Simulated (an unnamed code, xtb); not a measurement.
One start, two levels: C2H11NSi2, drawn as C[Si](C)(N)[SiH3].

```xyz
16

N     -0.6564    -1.3909    -1.2692
C      1.3367    -0.8168     0.8833
Si     0.4576     1.7051    -1.1399
C     -1.5284     0.2029     1.1008
Si    -0.1276    -0.1675    -0.0756
H     -0.8700    -2.2623    -0.7346
H      0.1698    -1.6020    -1.8722
H      1.0475    -1.7467     1.4144
H      1.6622    -0.0549     1.6212
H      2.1696    -1.0338     0.1835
H      0.8922     2.7066    -0.1551
H     -0.6973     2.2192    -1.8906
H      1.5606     1.4124    -2.0668
H     -1.2000     0.9640     1.8381
H     -2.3971     0.5908     0.5303
H     -1.8195    -0.7261     1.6325
```
Charge 0, spin multiplicity 1.

With GFN2-xTB in xtb the first stationary point (very flat minimum (lowest mode 3 cm⁻¹; its symmetry is not resolved)) lies 9.66 kcal/mol below the start; the intended bonds are there; point group C1.

Task: What does PBE0/def2-TZVP, restricted as run in the unnamed code give from the same start?

Result: The same connectivity: the first stationary point (minimum) lies 7.09 kcal/mol below the start; the intended bonds are there; point group C1.
Distances (Å): N1–Si5 1.729, N1–H6 1.008, N1–H7 1.007, C2–Si5 1.880, C2–H8 1.095, C2–H9 1.094, C2–H10 1.093, Si3–Si5 2.353, Si3–H11 1.492, Si3–H12 1.490, Si3–H13 1.493, C4–Si5 1.873, C4–H14 1.093, C4–H15 1.092 (the first ones only); angles (°): Si5–N1–H6 120.1, Si5–N1–H7 120.6, H6–N1–H7 110.7, Si5–C2–H8 110.6, Si5–C2–H9 111.2, Si5–C2–H10 111.4, H8–C2–H9 107.9, H8–C2–H10 107.8, H9–C2–H10 107.8, Si5–Si3–H11 111.6, Si5–Si3–H12 111.8, Si5–Si3–H13 110.8, H11–Si3–H12 107.8, H11–Si3–H13 107.2 (the first ones only). PBE0: Another start of this set ends 12.2 kcal/mol lower at this level (C[SiH2]N[SiH2]C; C1). Bonds are judged by distance (1.2 times the sum of covalent radii, 1.32 for bridging hydrogen, 1.5 where pieces are held stiffly; atoms across a flat four-ring of two O, N, S or halogen bridges, and doubly bridged s-block atoms, are not joined).
